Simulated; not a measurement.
Values are calculated unless marked as measured or tabulated.
Species: V XIV. Configuration: [Ne]. Code: a radial shooting solver on a logarithmic mesh with Libxc functionals. Model: Dirac Kohn-Sham, LDA (Slater exchange, VWN5 correlation), spin-unpolarised, spherical densities, finite nucleus; Fermi nuclear charge, rms radius 3.6002 fm.

Unscreened Slater integrals over Kohn-Sham orbitals (hartree). Large and small components are both included. Empty in this configuration: 3s1/2.

\begin{tabular}{lr}
integral & value \\ \hline
F0(2p3/2,2p3/2) & 3.3890 \\
F2(2p3/2,2p3/2) & 1.5977 \\
F0(2p3/2,2p1/2) & 3.4059 \\
G2(2p3/2,2p1/2) & 1.5973 \\
F0(2p3/2,2s1/2) & 3.1389 \\
G1(2p3/2,2s1/2) & 1.8176 \\
F0(2p3/2,1s1/2) & 4.6555 \\
G1(2p3/2,1s1/2) & 0.76604 \\
F0(2p3/2,3s1/2) & 1.5123 \\
G1(2p3/2,3s1/2) & 0.15346 \\
F0(2p1/2,2p1/2) & 3.4232 \\
F0(2p1/2,2s1/2) & 3.1516 \\
G1(2p1/2,2s1/2) & 1.8137 \\
F0(2p1/2,1s1/2) & 4.7103 \\
G1(2p1/2,1s1/2) & 0.77764 \\
F0(2p1/2,3s1/2) & 1.5145 \\
G1(2p1/2,3s1/2) & 0.15376 \\
F0(2s1/2,2s1/2) & 2.9764 \\
F0(2s1/2,1s1/2) & 4.1894 \\
G0(2s1/2,1s1/2) & 0.38425 \\
F0(2s1/2,3s1/2) & 1.4845 \\
G0(2s1/2,3s1/2) & 0.12218 \\
F0(1s1/2,1s1/2) & 14.143 \\
F0(1s1/2,3s1/2) & 1.7188 \\
G0(1s1/2,3s1/2) & 0.078375 \\
F0(3s1/2,3s1/2) & 1.1524 \\
\end{tabular}

Cost: the run behind this took 0.04 s (wall time) on one thread (processor not recorded).
